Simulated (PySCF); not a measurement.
Ranking problems on computed properties.

Species are written as SMILES; each is one conformer at its optimised geometry, gas phase, non-relativistic unless stated; the electronic structure was computed with PySCF and density fitting.

Dipoles, sizes and rotational constants follow the conformer. The torsions of the flexible species, by atom-mapped SMILES:
- `[CH2:1]=[CH:2][Si@@H:3]([NH:4][CH:5]=[O:6])[CH:7]([CH3:8])[CH3:9]`: C1–C2–Si3–N4 -35°, C2–Si3–N4–C5 -178°, Si3–N4–C5–O6 -1°, C2–Si3–C7–C8 59°
- `[CH3:1][CH2:2][CH2:3][N:4]([CH3:5])[CH3:6]`: C1–C2–C3–N4 -168°, C2–C3–N4–C5 -71°
- `[CH3:1][CH2:2][CH2:3][P:4]([CH3:5])([CH3:6])=[N:7][SiH3:8]`: C1–C2–C3–P4 170°, C2–C3–P4–C5 69°
- `[CH3:1][CH2:2][C:3]([C:4]#[N:5])([CH2:6][CH3:7])[O:8][SiH3:9]`: C1–C2–C3–C4 -62°, C2–C3–C6–C7 178°, C2–C3–O8–Si9 55°
- `[CH2:1]=[CH:2][n:3]1[n:4][cH:5][c:6]([O:7][CH3:8])[c:9]1[CH3:10]`: C1–C2–N3–N4 0°, C5–C6–O7–C8 0°
- `[CH3:1][PH2+:2][CH2:3][c:4]1[cH:5][cH:6][cH:7][cH:8][cH:9]1`: C1–P2–C3–C4 180°, P2–C3–C4–C5 90°
- `[CH3:1]/[N:2]=[CH:3]\[C@H:4]([CH3:5])[C:6](=[O:7])[CH2:8][SiH3:9]`: N2–C3–C4–C5 -114°, C3–C4–C6–O7 71°, C4–C6–C8–Si9 88°

The conformers of `CN[Si@@H](C[SiH2]F)[SiH2]N` aren't listed.

Question: Rank by dipole moment, highest first (PBE0/pcSseg-1 at GFN2-xTB geometries).
A. `CCCN(C)C`
B. `C(CC)(C#N)(CC)O[SiH3]`
C. `C=CN1N=CC(OC)=C1C`
D. `C=C[Si@@H](NC=O)C(C)C`
E. `CCCP(C)(C)=N[SiH3]`

Answer: E (4.25 D), D (3.47 D), B (3.30 D), C (1.59 D), A (0.51 D).

Q: Give the two extremes of that set in atomic units.

A: `CCCN(C)C`: 0.20 au; `CCCP(C)(C)=N[SiH3]`: 1.67 au.

Question: Rank by HOMO energy, highest first (PBE0/pcSseg-1 at GFN2-xTB geometries).
A. `CC#C[P+](C)(C)C#CC`
B. `CCCP(C)(C)=N[SiH3]`
C. `CN[Si@@H](C[SiH2]F)[SiH2]N`
D. `C=C[Si@@H](NC=O)C(C)C`
E. `C[PH2+]Cc1ccccc1`

Answer: B (-6.51 eV), C (-6.64 eV), D (-7.54 eV), E (-10.92 eV), A (-12.00 eV).

Q: Give the two extremes of that set in hartree.

A: `CC#C[P+](C)(C)C#CC`: -0.441 Eh; `CCCP(C)(C)=N[SiH3]`: -0.239 Eh.

Question: Rank by HOMO–LUMO gap, lowest first (PBE0/pcSseg-1 at GFN2-xTB geometries).
A. `CCCP(C)(C)=N[SiH3]`
B. `C=Cn1ncc(OC)c1C`
C. `CCCN(C)C`
D. `C=C[Si@@H](NC=O)C(C)C`
E. `C[PH2+]Cc1ccccc1`
F. `C/N=C\[C@H](C)C(=O)C[SiH3]`

Answer: B (5.38 eV), F (5.89 eV), E (6.44 eV), D (6.87 eV), A (7.20 eV), C (7.60 eV).

Q: By how much do the two ends of that ranking differ?

A: By 2.22 eV, between `CCCN(C)C` and `C=Cn1ncc(OC)c1C`.

Question: Rank by smallest rotational constant, lowest first (GFN2-xTB).
A. `C=C[Si@@H](NC=O)C(C)C`
B. `C(CP(C)(=N[SiH3])C)C`
C. `CCC(C#N)(CC)O[SiH3]`
D. `C[PH2+]Cc1ccccc1`
E. `CCCN(C)C`

Answer: D (0.635 GHz), B (0.738 GHz), A (0.833 GHz), C (0.941 GHz), E (1.567 GHz).

Time and hardware: 9 timed runs behind this (PBE0/pcSseg-1 NMR shielding; inputs of 19 to 24 atoms) took 20 to 82 s of wall time each (median 52 s), on one thread of various Arm Neoverse and Intel Xeon processors (where recorded). Some hosts were shared, so the times are rough.
